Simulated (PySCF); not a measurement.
## Frontier levels across methods

Species: C₄H₄BBrO.
Cartesian coordinates in Å at the PBE0-D3(BJ)/def2-SVP level; atoms count from 1:
```xyz
11
C4H4BBrO angstrom
B     -1.8066   -0.6158    0.3338
C     -0.3890   -0.1193    0.0690
C      0.8308   -0.8795   -0.0992
C      1.8344    0.0048   -0.3102
O      1.3428    1.2789   -0.2906
C      0.0356    1.1916   -0.0672
Br    -0.8874    2.7890    0.0114
H     -2.0221   -1.8013    0.4310
H     -2.7160    0.1707    0.4449
H      0.9175   -1.9634   -0.0587
H      2.9029   -0.0814   -0.4869
```

Basis pcSseg-1 throughout (PySCF), one geometry. Isolated species at its PBE0-D3(BJ)/def2-SVP geometry, gas phase. The calculation is non-relativistic, for bromine too.

Question: How do the orbital energies, the gap and the dipole change with the method?

Answer: 
```json
{"method": "B97-D", "kind": "GGA", "HOMO (eV)": "-5.95", "LUMO (eV)": "-2.65", "gap (eV)": "3.29", "μ (D)": "1.63", "SCF cycles": "14"}
{"method": "OPBE", "kind": "GGA", "HOMO (eV)": "-6.02", "LUMO (eV)": "-2.70", "gap (eV)": "3.32", "μ (D)": "1.68", "SCF cycles": "14"}
{"method": "B97-2", "kind": "global hybrid", "HOMO (eV)": "-6.78", "LUMO (eV)": "-1.94", "gap (eV)": "4.85", "μ (D)": "1.56", "SCF cycles": "13"}
{"method": "BHandHLYP", "kind": "global hybrid", "HOMO (eV)": "-7.82", "LUMO (eV)": "-0.91", "gap (eV)": "6.91", "μ (D)": "1.46", "SCF cycles": "13"}
{"method": "CAM-B3LYP", "kind": "range-separated hybrid", "HOMO (eV)": "-8.21", "LUMO (eV)": "-0.84", "gap (eV)": "7.37", "μ (D)": "1.48", "SCF cycles": "13"}
{"method": "wB97X-D", "kind": "range-separated hybrid", "HOMO (eV)": "-8.78", "LUMO (eV)": "-0.14", "gap (eV)": "8.64", "μ (D)": "1.50", "SCF cycles": "14"}
{"method": "LC-wPBE", "kind": "range-separated hybrid", "HOMO (eV)": "-9.54", "LUMO (eV)": "0.22", "gap (eV)": "9.77", "μ (D)": "1.48", "SCF cycles": "14"}
```

The HOMO spans 3.60 eV, from B97-D down to LC-wPBE, and the gap runs from 3.29 eV (B97-D) to 9.77 eV (LC-wPBE). Over the methods B97-D (0 %), OPBE (0 %), B97-2 (21 %), BHandHLYP (50 %), a straight line through the gap against the share of exact exchange rises by 0.72 eV for each 10 % (correlation coefficient 1.000). The dipole ranges from 1.46 D (BHandHLYP) to 1.68 D (OPBE). This basis has no diffuse functions.

Wall times with 11 atoms in the input: B97-2/pcSseg-1 NMR shielding, 19 s; BHandHLYP/pcSseg-1 NMR shielding, 20 s; OPBE/pcSseg-1 NMR shielding, 26 s; B97-D/pcSseg-1 NMR shielding, 26 s; wB97X-D/pcSseg-1 NMR shielding, 27 s; CAM-B3LYP/pcSseg-1 NMR shielding, 28 s; LC-wPBE/pcSseg-1 NMR shielding, 35 s. They ran on one thread of Arm Neoverse V1. This isn't a like-for-like benchmark. The hosts were shared, so the times are rough.
